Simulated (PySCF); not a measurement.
Species: C5H8NO (doublet state).
Geometry (GFN2-xTB, Å), atoms numbered from 1 in this order:
```xyz
15
C5H8NO angstrom
C     -1.7177    0.7904    0.1316
C     -1.3324   -0.5694    0.6158
N     -0.4146   -1.3277    0.2198
C      0.4960   -1.0311   -0.8383
C      1.6206   -0.1264   -0.5169
C      1.7676    0.6241    0.6644
O      2.6885    1.4099    0.8785
H     -2.7932    0.8296   -0.0312
H     -1.4738    1.5210    0.9023
H     -1.1961    1.0668   -0.7808
H     -1.9321   -0.9587    1.4340
H     -0.0326   -0.6281   -1.7206
H      0.9179   -1.9954   -1.1607
H      2.4108   -0.0664   -1.2513
H      0.9865    0.4695    1.4314
```

The hyperfine couplings belong to this conformer and change with its torsions.

As a line formula: `C/C=N\C[CH]C=O` [radical].

Theory: PySCF 2.14.0, UKS B3LYP, pcH-1 on C H N O, non-relativistic, mean-field spin-orbit, GIAO. One conformer (not necessarily the lowest) at the GFN2-xTB geometry, without solvent, vibrations or thermal averaging. The geometry wasn't refined by DFT: couplings that depend on bond lengths, twists or pyramidal angles can differ widely from those at the functional's own minimum. The SCF solution wasn't tested for stability.

(1) Break the g tensor into its mass correction, gauge correction and orbital-Zeeman/spin–orbit terms.

(2) What are the electron Larmor frequencies g μB B/h along the three axes at 350 mT?

(3) Average each term over the three axes. Which is largest in size?

(4) What effective moment and Curie constant follow for a powder?

(5) In a frozen sample, at which fields do the three g values resonate at 9.5, 34, 94 and 263 GHz (hyperfine left aside), and which band first spreads them over more than twice a line width of 0.5 mT?

## Answers

(1) 
```json
{"Δg (ppt)": "relativistic mass correction", "1": "-0.20", "2": "-0.20", "3": "-0.20"}
{"Δg (ppt)": "gauge correction", "1": "-0.01", "2": "0.03", "3": "0.04"}
{"Δg (ppt)": "orbital Zeeman/spin–orbit", "1": "0.01", "2": "2.38", "3": "7.76"}
{"Δg (ppt)": "total", "1": "-0.19", "2": "2.21", "3": "7.60"}
```

So g = 2.00212, 2.00453, 2.00992 and g_iso = 2.00552; the tensor is rhombic: the two nearest values differ by 31 % of g3 − g1. Axes: g3 points within 8° of the C4–C5 bond.

(2) 9.8078, 9.8196, 9.8459 GHz for g1, g2 and g3, a range of 38.2 MHz.

(3) The orbital-Zeeman/spin–orbit term 3.38, the mass correction -0.20 and the gauge correction 0.02 ppt, for a total of 3.20 ppt. The orbital-Zeeman/spin–orbit term is the largest in size. The mass correction is the same along every axis, so the anisotropy comes from the other two: their spans along these axes are 0.05 (gauge) and 7.74 ppt (orbital Zeeman/spin–orbit).

(4) With the mean of g² = 4.0221 and S(S+1) = 0.75: μ_eff = √(⟨g²⟩S(S+1)) = 1.737 μB and χT = 0.12505·⟨g²⟩·S(S+1) = 0.377 cm³ K/mol (cgs; spin-Hamiltonian part alone).

(5) 
```tsv
band	GHz	B(g3) mT	B(g2) mT	B(g1) mT	spread mT
X	9.5	337.70	338.61	339.02	1.31
Q	34.0	1208.62	1211.87	1213.32	4.70
W	94.0	3341.48	3350.45	3354.48	13.00
J	263.0	9349.03	9374.14	9385.41	36.38
```

The spread grows in proportion to the frequency. X band is the first where it exceeds 1.0 mT.

The largest Mulliken spin populations are on C5 (+0.76), O7 (+0.36), C6 (-0.12) and C4 (-0.06). The positive populations add up to 1.23 and the negative ones to -0.23, together 2S = 1. The angles at C5 add up to 360.0°, so it is planar; its axial dipolar tensor and the negative coupling of its proton fit spin in a p orbital normal to that plane.

The HOMO–LUMO gaps are 5.92 eV among the α and 3.35 eV among the β orbitals.

The PySCF run behind this (15 atoms in its input) needed 85 s of wall time on one thread of Arm Neoverse N1, with a peak memory of 0.95 GiB. The host was shared with other jobs, which can slow a run.
